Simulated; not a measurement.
A set of 12 reactions (atomization), with CCSD(T)/CBS values in kJ/mol:

| reaction | ΔE |
| --- | --- |
| `C[O][InH][Cl]` → C• + Cl• + 4 H• + In• + O• | 2550.9 |
| `S[CH]1[O][Al]1[Cl]` → Al• + C• + Cl• + 2 H• + O• + S• | 2395.6 |
| `[O][Si](O)(O)O`• → 3 H• + 4 O• + Si• | 3245.1 |
| `C/N=C(\C)S` → 3 C• + 7 H• + N• + S• | 4561.6 |
| `[CH3][SnH2][SiH2]O` → C• + 8 H• + O• + Si• + Sn• | 3849.5 |
| `[AlH2][SiH2]BC[SiH3]` → Al• + B• + C• + 10 H• + 2 Si• | 4660.2 |
| `[AlH2][SiH]([SiH3])[SiH3]` → Al• + 9 H• + 3 Si• | 3581.5 |
| `N[CH2][GaH][OH]` → C• + Ga• + 6 H• + N• + O• | 3340.6 |
| `[GaH2][B]1B[SiH2]1` → 2 B• + Ga• + 5 H• + Si• | 2556.0 |
| `[SiH3]C1=[CH][GaH][CH2]1` → 3 C• + Ga• + 7 H• + Si• | 4249.1 |
| `F[SiH2]CS` → C• + F• + 5 H• + S• + Si• | 3114.8 |
| `C=[C](F)[SnH2][CH3]` → 3 C• + F• + 7 H• + Sn• | 4266.1 |

Gas-phase electronic energies from the program, PBE0-D4/def2-TZVP geometries. CBS: MP2 limit from def2 TZ/QZ plus the TZ coupled-cluster correction, frozen cores. This one scheme is used for every species, atoms too. Functionals use def2-TZVPP. Open shells (•) are unrestricted, without spin–orbit coupling. Spin–orbit coupling would lower the free atoms: a little for Al, B, C, Cl, F, O, S, Si; clearly for Ga; strongly for In, Sn. Elements past krypton have def2 core potentials. Bonds to Ga, In, Sn are less sure, by a few kJ/mol each and by 10 to 20 or more in all where they break to atoms, as the def2 sets lack core-valence functions. Scalar relativity is left out up to krypton. One conformer a species, not always the lowest.

Give the mean, mean absolute and largest difference (level minus CCSD(T)/CBS, kJ/mol) for: r2SCAN-D4, ωB97X-V, B2PLYP, PBE, PBE0, HF/def2-TZVPP, MP2/def2-TZVPP, SCS-MP2/def2-TZVPP, CCSD/def2-TZVPP, HF/def2-QZVPP, MP2/def2-QZVPP, SCS-MP2/def2-QZVPP, HF/CBS(def2), MP2/CBS(def2). (Best estimate.)

Computed: 
| level | mean | mean absolute | largest |
| --- | --- | --- | --- |
| r2SCAN-D4 | 5.7 | 18.4 | 58.9 |
| ωB97X-V | 9.2 | 13.9 | 38.6 |
| B2PLYP | -56.3 | 56.3 | -83.7 |
| PBE | 11.0 | 45.3 | 121.3 |
| PBE0 | -38.6 | 43.7 | -88.0 |
| HF/def2-TZVPP | -972.7 | 972.7 | -1321.8 |
| MP2/def2-TZVPP | -56.9 | 58.8 | -149.3 |
| SCS-MP2/def2-TZVPP | -64.4 | 64.4 | -93.8 |
| CCSD/def2-TZVPP | -145.8 | 145.8 | -199.6 |
| HF/def2-QZVPP | -967.1 | 967.1 | -1316.7 |
| MP2/def2-QZVPP | -1.5 | 34.1 | -96.0 |
| SCS-MP2/def2-QZVPP | -1.8 | 15.4 | -30.6 |
| HF/CBS(def2) | -966.2 | 966.2 | -1315.8 |
| MP2/CBS(def2) | 36.3 | 50.4 | 111.6 |

The largest T1 diagnostic in the set is 0.018, for Al• (customary mark 0.045).

CCSD(T)/CBS is a level of theory with its own doubt, and the functionals carry their triple-zeta basis error, so these figures describe this set and don't rank the functionals.

Wall-clock times of runs on species here (7 to 15 atoms): PBE0-D4/def2-TZVPP single point (12 runs), 2.5 to 7 s each; r2SCAN-D4/def2-TZVPP single point (12 runs), 4.1 to 10 s each; wB97X-V/def2-TZVPP single point (12 runs), 6.5 to 16 s each; PBE0-D4/def2-TZVP relaxation (12 runs), 21 s to 1.9 min each; CCSD(T)/def2-TZVPP single point (12 runs), 71 s to 17 min each; PBE0-D4/def2-TZVP vibrational analysis (5 runs), 57 s to 3.6 min each. They ran on 2 to 4 threads of various AMD EPYC, Arm Neoverse and Intel Xeon processors (where recorded). Some hosts were shared with other jobs. The program was a development build.
